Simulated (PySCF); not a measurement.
Ga2(mu-NH2)2(Cl)4 (Cl4Ga2H4N2), SMILES [NH2][Ga]([Cl])[Cl].[NH2][Ga]([Cl])[Cl] (of the two monomers; the molecule is their bridged dimer), neutral, multiplicity 1.

Geometry optimised at B3LYP-D3(BJ)/def2-SVP. The isomer is the one that the SMILES or the coordinates give; other isomers of the formula were not compared. The values are those of a single conformer.

These are B3LYP-D3(BJ)/def2-SVP run with PySCF 2.14.0 values and carry that method's errors.

Frequencies are harmonic and unscaled.

| mode | ν (cm⁻¹) | IR (km/mol) | moving atoms (share of kinetic energy) |
|---|---|---|---|
| 1 | 27 | 3.6 | Cl 87 % |
| 2 | 57 | 0.0 | Cl 100 % |
| 3 | 74 | 0.0 | Cl 58 %, Ga 40 % |
| 4 | 90 | 0.0 | Cl 97 % |
| 5 | 117 | 19.7 | Cl 72 %, Ga 23 % |
| 6 | 118 | 19.9 | Cl 55 %, Ga 34 %, N 10 % |
| 7 | 129 | 0.0 | Ga 65 %, Cl 29 % |
| 8 | 167 | 0.0 | N 56 %, H 31 %, Cl 12 % |
| 9 | 190 | 0.2 | N 44 %, H 39 %, Ga 9 %, Cl 8 % |
| 10 | 220 | 0.0 | Ga 61 %, Cl 36 % |
| 11 | 379 | 50.1 | Cl 83 %, Ga 13 % |
| 12 | 402 | 0.0 | Cl 66 %, Ga 30 % |
| 13 | 430 | 0.0 | N 69 %, H 19 %, Ga 12 % |
| 14 | 438 | 0.0 | Cl 59 %, Ga 40 % |
| 15 | 440 | 102.3 | Cl 59 %, Ga 38 % |
| 16 | 470 | 96.1 | N 61 %, H 20 %, Ga 19 % |
| 17 | 513 | 55.5 | N 68 %, Ga 22 %, H 10 % |
| 18 | 578 | 0.0 | H 74 %, N 26 % |
| 19 | 582 | 0.0 | N 82 %, H 11 % |
| 20 | 670 | 135.9 | H 64 %, N 30 % |
| 21 | 819 | 0.0 | H 100 % |
| 22 | 856 | 0.0 | H 98 % |
| 23 | 876 | 0.0 | H 78 %, N 22 % |
| 24 | 894 | 330.3 | H 77 %, N 22 % |
| 25 | 1534 | 99.5 | H 92 %, N 8 % |
| 26 | 1545 | 0.0 | H 93 % |
| 27 | 3490 | 83.7 | H 96 % |
| 28 | 3491 | 0.0 | H 96 % |
| 29 | 3570 | 0.0 | H 92 %, N 8 % |
| 30 | 3570 | 87.5 | H 92 %, N 8 % |
